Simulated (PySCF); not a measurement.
The multiplicity was assumed; other spin states weren't computed.

B3LYP has the VWN-RPA correlation part, as in Gaussian. Delta-SCF ions had no search for a lower state. Excitations are Tamm–Dancoff values on a coarser integration grid. The basis has no diffuse functions, so Rydberg states are missing or too high.

**Sc4O6 (charge 0, multiplicity 1)**

All values below come from B3LYP-D3(BJ)/def2-SVP in PySCF.

```
Item                                                     Result
--------------------------------------  -----------------------
HOMO                                                   -6.18 eV
dipole moment                                            0.00 D
LUMO                                                   -1.46 eV
HOMO–LUMO gap                                           4.72 eV
S1 excitation (TDA)                                     3.76 eV
S1 oscillator strength                                    0.000
vertical ionisation energy (Delta-SCF)                  8.12 eV
total energy                                       -95083.78 eV
cost                                    roughly 10 core-minutes
```

```xyz
10

Sc     1.1485     1.1440     1.1394
Sc     1.1395    -1.1459    -1.1466
Sc    -1.1466     1.1440    -1.1414
Sc    -1.1413    -1.1420     1.1486
O      2.1448    -0.0018    -0.0067
O      0.0018     2.1448    -0.0018
O      0.0067     0.0018     2.1448
O     -2.1448     0.0018     0.0067
O     -0.0018    -2.1448     0.0018
O     -0.0067    -0.0018    -2.1448
```
